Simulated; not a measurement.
Polarisabilities and homonuclear dispersion coefficients (atomic units). Calculated with a radial shooting solver on a logarithmic mesh with Libxc functionals: scalar-relativistic Kohn-Sham, LDA (Slater exchange, Perdew-Wang correlation), spin-polarised, spherical densities, finite nucleus; open shells are filled with parallel spins first (spin-orbit coupling, left out, can overturn this in heavy ions); Fermi nuclear charge, rms radius of each element as measured or else 0.836 A^(1/3) + 0.57 fm. Response by self-consistent Sternheimer equations with the Hartree and adiabatic LDA kernel, the relativistic mass of each level held fixed and spin-orbit coupling left out. For heavy and open-shell atoms this level of theory can miss by tens of per cent. "Uncoupled" leaves out the induced potential. Quadrupole and octupole values are given only where no p, d or f shell is open.

species  configuration  alpha1 (bohr^3)  alpha1, uncoupled  alpha2 (bohr^5)  alpha3 (bohr^7)       C6       C8  recommended alpha1
Ra            [Rn] 7s2            218.4              377.9             6990           188400     4159   619100           246 +/- 4
Ga+      [Ar] 3d10 4s2            16.70              29.58            73.39            602.4    83.53     2172                   -
Rn+           [Hg] 6p5            22.45              37.28                -                -    229.6        -                   -
Li2+               1s1          0.06139            0.06116          0.02507          0.02637  0.01025  0.02380                   -
W2+      [Xe] 4f14 5d4            13.64              19.77                -                -    82.96        -                   -
B+            [He] 2s2            10.77              20.26            29.89            184.9    29.14    549.0                   -
Al        [Ne] 3s2 3p1            65.84              95.87                -                -    578.9        -          57.8 +/- 1
Es       [Rn] 5f11 7s2            113.6              205.5                -                -     1597        -          118 +/- 20
Pu+       [Rn] 5f6 7s1            60.44              123.9                -                -        -        -                   -
Ho       [Xe] 4f11 6s2            140.1              272.5                -                -     1999        -          165 +/- 10

Recommended values: Schwerdtfeger and Nagle, table of static dipole polarisabilities (2023 update), measured or computed.

Run times: 10 timed runs behind this took 0.13 to 4.5 s of wall time each (median 3.2 s), on one thread (processor not recorded).
